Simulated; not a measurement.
The numbers below are computed, except where a source is named.
The actinium ion Ac4+, 85 electrons, occupied as [Hg] 6p5 (the NIST ground configuration).

Level of theory: scalar-relativistic Kohn-Sham, SCAN, spin-polarised, spherical densities, finite nucleus; open shells are filled with parallel spins first (spin-orbit coupling, left out, can overturn this in heavy ions); meta-GGA in the generalised Kohn-Sham scheme; Fermi nuclear charge, rms radius 5.6697 fm (a radial shooting solver on a logarithmic mesh with Libxc functionals).

Energy parts (Ry):
total: -51384.8509
kinetic: 59589.6904
electron-nucleus: -129130.6259
Hartree: 19046.5871
exchange-correlation: -890.5025

Orbitals (lengths in bohr, moments of r in powers of bohr; r(90%) holds 90 % of the orbital's charge):
| orbital | occ. | eigenvalue (Ry) | r(90%) | <r^2> |
|---|---|---|---|---|
| 1s up | 1 | -7874.986 | 0.0264 | 0.0002873 |
| 1s down | 1 | -7874.983 | 0.0264 | 0.0002873 |
| 2s up | 1 | -1458.527 | 0.0939 | 0.004307 |
| 2s down | 1 | -1458.525 | 0.0939 | 0.004307 |
| 2p up | 3 | -1225.530 | 0.0909 | 0.003790 |
| 2p down | 3 | -1225.527 | 0.0909 | 0.003790 |
| 3s up | 1 | -366.8083 | 0.228 | 0.02757 |
| 3s down | 1 | -366.8061 | 0.228 | 0.02757 |
| 3p up | 3 | -301.2520 | 0.237 | 0.02924 |
| 3p down | 3 | -301.2495 | 0.237 | 0.02924 |
| 3d up | 5 | -241.1620 | 0.223 | 0.02434 |
| 3d down | 5 | -241.1591 | 0.223 | 0.02434 |
| 4s up | 1 | -93.67922 | 0.483 | 0.1285 |
| 4s down | 1 | -93.67636 | 0.483 | 0.1285 |
| 4p up | 3 | -72.14765 | 0.523 | 0.1488 |
| 4p down | 3 | -72.14514 | 0.523 | 0.1488 |
| 4d up | 5 | -49.34503 | 0.559 | 0.1638 |
| 4d down | 5 | -49.34144 | 0.559 | 0.1638 |
| 4f up | 7 | -24.90665 | 0.590 | 0.1688 |
| 4f down | 7 | -24.90169 | 0.590 | 0.1688 |
| 5s up | 1 | -22.16246 | 1.01 | 0.5712 |
| 5s down | 1 | -22.16095 | 1.01 | 0.5716 |
| 5p up | 3 | -15.67628 | 1.15 | 0.7254 |
| 5p down | 3 | -15.67724 | 1.14 | 0.7249 |
| 5d up | 5 | -8.54588 | 1.40 | 1.045 |
| 5d down | 5 | -8.53689 | 1.40 | 1.039 |
| 6s up | 1 | -5.54813 | 2.23 | 2.777 |
| 6s down | 1 | -5.45643 | 2.23 | 2.765 |
| 6p up | 3 | -3.93394 | 2.64 | 3.868 |
| 6p down | 2 | -3.84659 | 2.66 | 3.897 |

The highest occupied level is 6p down at -52.336 eV. Summed over all electrons, <r^2> = 46.51 bohr^2, which gives a Langevin (diamagnetic) susceptibility term of -36.8 x 10^-6 cm^3/mol.

Run time: the calculation behind this needed 0.35 s of wall time on one thread (processor not recorded).
